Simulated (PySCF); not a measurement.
# Steps of a relaxation of La(CH3)3

La(CH3)3 (singlet; a saddle point, relaxed within its symmetry). PySCF 2.14.0, RKS r2SCAN, La def2-SVP with ECP46, C def2-SVP, H def2-SVP; non-relativistic Hamiltonian with scalar-relativistic core potentials where named; density fitting; no spin-orbit coupling. Origin of the start: template. Columns: position (Å) and force (eV/Å). Energies are counted from the last step; some of the 12 steps are shown. Forces carry noise of the integration grid, about 0.01 to 0.03 eV/Å.

Run from Python with OMP_NUM_THREADS=2. Where DIIS fails, smearing, a level shift and second-order steps follow.
It took 98 s on 2 threads of AMD EPYC 7R43 64-Core Processor (Zen 3) (shared host), from the converged density of the start.

```xyz
13
step 0  E = 0.131 eV
La    0.0000    0.0000    0.0000     0.00    0.00    0.00
C     2.5460    0.0000    0.0000    -1.26   -0.13    0.00
H     2.9093    0.5138   -0.8900     0.40    0.28   -0.38
H     2.9093    0.5138    0.8900     0.40    0.28    0.38
H     2.9093   -1.0277    0.0000     0.40   -0.44    0.00
C    -1.2730    2.2049    0.0000     0.74   -1.02    0.00
H    -1.8996    2.2626   -0.8900    -0.44    0.20   -0.38
H    -1.8996    2.2626    0.8900    -0.44    0.20    0.38
H    -0.5647    3.0334    0.0000     0.19    0.56    0.00
C    -1.2730   -2.2049    0.0000     0.51    1.16    0.00
H    -1.0096   -2.7764   -0.8900     0.05   -0.48   -0.38
H    -1.0096   -2.7764    0.8900     0.05   -0.48    0.38
H    -2.3446   -2.0057    0.0000    -0.58   -0.12    0.00
```

```xyz
13
step 4  E = 0.003 eV
La    0.0000    0.0000    0.0000     0.00    0.00    0.00
C     2.5216   -0.0117    0.0000     0.04   -0.03    0.00
H     2.9516    0.5134   -0.8789     0.00    0.01   -0.02
H     2.9516    0.5134    0.8789     0.00    0.01    0.02
H     2.9734   -1.0242    0.0000     0.02   -0.01    0.00
C    -1.2507    2.1897    0.0000     0.00    0.05    0.00
H    -1.9204    2.2995   -0.8789    -0.01   -0.01   -0.02
H    -1.9204    2.2995    0.8789    -0.01   -0.01    0.02
H    -0.5997    3.0871    0.0000     0.00    0.02    0.00
C    -1.2710   -2.1779    0.0000    -0.05   -0.02    0.00
H    -1.0312   -2.8129   -0.8789     0.02    0.00   -0.02
H    -1.0312   -2.8129    0.8789     0.02    0.00    0.02
H    -2.3737   -2.0629    0.0000    -0.02   -0.01    0.00
```

```xyz
13
step 7  E = 0.001 eV
La    0.0000    0.0000    0.0000     0.00    0.00    0.00
C     2.5313   -0.0197    0.0000    -0.02   -0.01    0.00
H     2.9526    0.5133   -0.8796    -0.01    0.00    0.00
H     2.9526    0.5133    0.8796    -0.01    0.00    0.00
H     2.9984   -1.0256    0.0000     0.01    0.01    0.00
C    -1.2486    2.2020    0.0000     0.02   -0.01    0.00
H    -1.9208    2.3004   -0.8796     0.01   -0.01    0.00
H    -1.9208    2.3004    0.8796     0.01   -0.01    0.00
H    -0.6110    3.1094    0.0000    -0.01    0.00    0.00
C    -1.2827   -2.1823    0.0000     0.00    0.02    0.00
H    -1.0318   -2.8136   -0.8796     0.01    0.01    0.00
H    -1.0318   -2.8136    0.8796     0.01    0.01    0.00
H    -2.3873   -2.0839    0.0000     0.01   -0.01    0.00
```

Task: Where does the relaxation end?

Result: It converges at step 11 in C3h:
```xyz
13
step 11  E = 0
La    0.0000    0.0000    0.0000
C     2.5260   -0.0343    0.0000
H     2.9305    0.5120   -0.8796
H     2.9305    0.5120    0.8796
H     3.0210   -1.0260    0.0000
C    -1.2333    2.2047    0.0000
H    -1.9086    2.2819   -0.8796
H    -1.9086    2.2819    0.8796
H    -0.6220    3.1293    0.0000
C    -1.2927   -2.1704    0.0000
H    -1.0218   -2.7938   -0.8796
H    -1.0218   -2.7938    0.8796
H    -2.3990   -2.1033    0.0000
```

Task: How did the contacts change?

Result: 
```
      contact  start (Å)  end (Å)
 La1–C2 (CH3)      2.546    2.526
 La1–C6 (CH3)      2.546    2.526
La1–C10 (CH3)      2.546    2.526
```
